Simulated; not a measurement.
The numbers below are computed, except where a source is named.
The radium ion Ra19+, 69 electrons, occupied as [Xe] 4f14 5d1.

Code: a radial shooting solver on a logarithmic mesh with Libxc functionals. Model: scalar-relativistic Kohn-Sham, exchange-only PBE, spin-unpolarised, spherical densities, point nucleus.

Energy parts (eV):
| part | energy |
|---|---|
| total | -676062.46 |
| kinetic | 782922.75 |
| electron-nucleus | -1673365.60 |
| Hartree | 225708.31 |
| exchange | -11327.91 |

Orbitals (lengths in bohr, moments of r in powers of bohr; <r^-3> diverges for s and p1/2; r(90%) holds 90 % of the orbital's charge):
[
 {"orbital": "1s", "occ.": "2", "eigenvalue (eV)": "-104658.9", "<r^-3>": "-", "r(90%)": "0.0268", "<r^2>": "0.0002957", "<r^4>": "2.466e-07"},
 {"orbital": "2s", "occ.": "2", "eigenvalue (eV)": "-19569.75", "<r^-3>": "-", "r(90%)": "0.0953", "<r^2>": "0.004445", "<r^4>": "0.00003449"},
 {"orbital": "2p", "occ.": "6", "eigenvalue (eV)": "-16545.96", "<r^-3>": "39450", "r(90%)": "0.0922", "<r^2>": "0.003895", "<r^4>": "0.00003022"},
 {"orbital": "3s", "occ.": "2", "eigenvalue (eV)": "-5155.779", "<r^-3>": "-", "r(90%)": "0.231", "<r^2>": "0.02847", "<r^4>": "0.001221"},
 {"orbital": "3p", "occ.": "6", "eigenvalue (eV)": "-4306.527", "<r^-3>": "9416", "r(90%)": "0.241", "<r^2>": "0.03008", "<r^4>": "0.001416"},
 {"orbital": "3d", "occ.": "10", "eigenvalue (eV)": "-3522.504", "<r^-3>": "1087", "r(90%)": "0.226", "<r^2>": "0.02496", "<r^4>": "0.001087"},
 {"orbital": "4s", "occ.": "2", "eigenvalue (eV)": "-1560.895", "<r^-3>": "-", "r(90%)": "0.490", "<r^2>": "0.1325", "<r^4>": "0.02512"},
 {"orbital": "4p", "occ.": "6", "eigenvalue (eV)": "-1282.139", "<r^-3>": "2432", "r(90%)": "0.530", "<r^2>": "0.1530", "<r^4>": "0.03411"},
 {"orbital": "4d", "occ.": "10", "eigenvalue (eV)": "-985.5811", "<r^-3>": "254.3", "r(90%)": "0.564", "<r^2>": "0.1672", "<r^4>": "0.04301"},
 {"orbital": "4f", "occ.": "14", "eigenvalue (eV)": "-665.1489", "<r^-3>": "55.93", "r(90%)": "0.591", "<r^2>": "0.1696", "<r^4>": "0.05107"},
 {"orbital": "5s", "occ.": "2", "eigenvalue (eV)": "-612.2653", "<r^-3>": "-", "r(90%)": "0.979", "<r^2>": "0.5436", "<r^4>": "0.4055"},
 {"orbital": "5p", "occ.": "6", "eigenvalue (eV)": "-520.9195", "<r^-3>": "636.6", "r(90%)": "1.08", "<r^2>": "0.6555", "<r^4>": "0.5930"},
 {"orbital": "5d", "occ.": "1", "eigenvalue (eV)": "-416.9940", "<r^-3>": "61.75", "r(90%)": "1.21", "<r^2>": "0.8160", "<r^4>": "0.9349"}
]

The highest occupied level is 5d at -416.99 eV. For comparison, the ionisation energy in NIST's Atomic Spectra Database is 435 eV (theoretical). In exact Kohn-Sham theory the highest level is minus the ionisation energy, but local and semilocal functionals leave it too shallow, through self-interaction and a potential that decays too fast; potentials with the right tail come closer. Summed over all electrons, <r^2> = 11.59 bohr^2, which gives a Langevin (diamagnetic) susceptibility term of -9.18 x 10^-6 cm^3/mol. The density falls to 0.001 e/bohr^3 at r = 1.79 bohr.

Beside tabulated values, note that spin-unpolarised runs miss the spin-polarisation part of the exchange energy of open shells, and scalar-relativistic runs lack spin-orbit coupling.

Cost: the run behind this needed 0.16 s (wall time) on one thread (processor not recorded).
